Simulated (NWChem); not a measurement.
System: AlNH6; SMILES of its parts N.[AlH3]

The following NWChem deck was run.

```
start job
memory heap 200 mb stack 900 mb global 1100 mb
geometry units angstroms noautosym nocenter noautoz
  Al     0.000000     0.000000    -0.811390
  H      1.119960     1.119960    -1.069760
  H      0.409934    -1.529894    -1.069760
  H     -1.529894     0.409934    -1.069760
  N      0.000000     0.000000     1.278369
  H     -0.672614    -0.672614     1.647618
  H     -0.246194     0.918808     1.647618
  H      0.918808    -0.246194     1.647618
end
basis spherical
  * library 6-31g*
end
dft
  xc xpbe96 cpbe96
  iterations 150
end
tddft
  cis
  nroots 6
  notriplet
end
task tddft energy
```

NWChem printed, in part:

```
             Northwest Computational Chemistry Package (NWChem) 7.3.0
             --------------------------------------------------------

                             Geometry "geometry" -> ""
                             -------------------------

 Output coordinates in angstroms (scale by  1.889725989 to convert to a.u.)

  No.       Tag          Charge          X              Y              Z
 ---- ---------------- ---------- -------------- -------------- --------------
    1 Al                  13.0000     0.00000000     0.00000000    -0.81139000
    2 H                    1.0000     1.11996000     1.11996000    -1.06976000
    3 H                    1.0000     0.40993400    -1.52989400    -1.06976000
    4 H                    1.0000    -1.52989400     0.40993400    -1.06976000
    5 N                    7.0000     0.00000000     0.00000000     1.27836900
    6 H                    1.0000    -0.67261400    -0.67261400     1.64761800
    7 H                    1.0000    -0.24619400     0.91880800     1.64761800
    8 H                    1.0000     0.91880800    -0.24619400     1.64761800

 Effective nuclear repulsion energy (a.u.)      61.5564388566

  pbe96 is a nonlocal functional; adding pw91lda local functional.

                                 NWChem DFT Module
                                 -----------------

 Summary of "ao basis" -> "ao basis" (spherical)
 ------------------------------------------------------------------------------
       Tag                 Description            Shells   Functions and Types
 ---------------- ------------------------------  ------  ---------------------
 Al                          6-31g*                  8       18   4s3p1d
 H                           6-31g*                  2        2   2s
 N                           6-31g*                  6       14   3s2p1d

            General Information
            -------------------
          SCF calculation type: DFT
          Wavefunction type:  closed shell.
          No. of atoms     :     8
          No. of electrons :    26
           Alpha electrons :    13
            Beta electrons :    13
          Charge           :     0
          Spin multiplicity:     1
          Use of symmetry is: off; symmetry adaption is: off
          Maximum number of iterations: 150
          AO basis - number of functions:    44
                     number of shells:    26
          Convergence on energy requested:  1.00D-06
          Convergence on density requested:  1.00D-05
          Convergence on gradient requested:  5.00D-04

[...]

                                NWChem TDDFT Module
                                -------------------

            General Information
            -------------------
           No. of orbitals :      88
            Alpha orbitals :      44
             Beta orbitals :      44
        Alpha frozen cores :       0
         Beta frozen cores :       0
     Alpha frozen virtuals :       0
      Beta frozen virtuals :       0
         Spin multiplicity :       1
    Number of AO functions :      44
        Use of symmetry is : off
      Symmetry adaption is : off
         Schwarz screening :  0.10D-07

              XC Information
              --------------
   PerdewBurkeErnzerhof Exchange Functional   1.00
     Perdew 1991 LDA Correlation Functional   1.00 local
    PerdewBurkeErnz. Correlation Functional   1.00 non-local

             TDDFT Information
             -----------------
          Calculation type : Tamm-Dancoff TDDFT
         Wavefunction type : Restricted singlets
          No. of electrons :      26
           Alpha electrons :      13
            Beta electrons :      13
              No. of roots :       6
          Max subspacesize :    5200
            Max iterations :     100
               Target root :       1
           Target symmetry : none
      Symmetry restriction : off
                 Algorithm : Optimal
        Davidson threshold :  0.10D-03

    6 smallest eigenvalue differences (eV)
--------------------------------------------------------
  No. Spin  Occ  Vir  Irrep   E(Occ)    E(Vir)   E(Diff)
--------------------------------------------------------
    1    1   13   14 a        -0.222    -0.026     5.343
    2    1   12   14 a        -0.222    -0.026     5.343
    3    1   11   14 a        -0.289    -0.026     7.151
    4    1   13   15 a        -0.222     0.050     7.408
    5    1   12   15 a        -0.222     0.050     7.408
    6    1   13   16 a        -0.222     0.056     7.583
--------------------------------------------------------

  Entering Davidson iterations
  Restricted singlet excited states

  Iter   NTrls   NConv    DeltaV     DeltaE      Time
  ----  ------  ------  ---------  ---------  ---------
    1      6       0     0.66E-01   0.10+100        1.2
    2     12       0     0.39E-01   0.14E-01        1.2
    3     18       0     0.25E-01   0.80E-02        1.2
    4     24       2     0.70E-02   0.13E-02        1.3
    5     28       5     0.47E-03   0.86E-04        1.1
    6     29       6     0.75E-04   0.37E-06        0.7
  ----  ------  ------  ---------  ---------  ---------
  Convergence criterion met

  Ground state a        -300.546082051250 a.u.

  ----------------------------------------------------------------------------
  Root   1 singlet a              0.198514628 a.u.                5.4019 eV
  ----------------------------------------------------------------------------
     Transition Moments    X  0.10783   Y -0.10780   Z  0.00000
     Dipole Oscillator Strength                    0.0030768818
     Electric Quadrupole                           0.0000000559
     Magnetic Dipole                               0.0000019998
     Total Oscillator Strength                     0.0030789376

[...]
```

Level: PBE/6-31G* (spherical d), TDA. Structure relaxed at the B3LYP/6-31G* (spherical d) level.
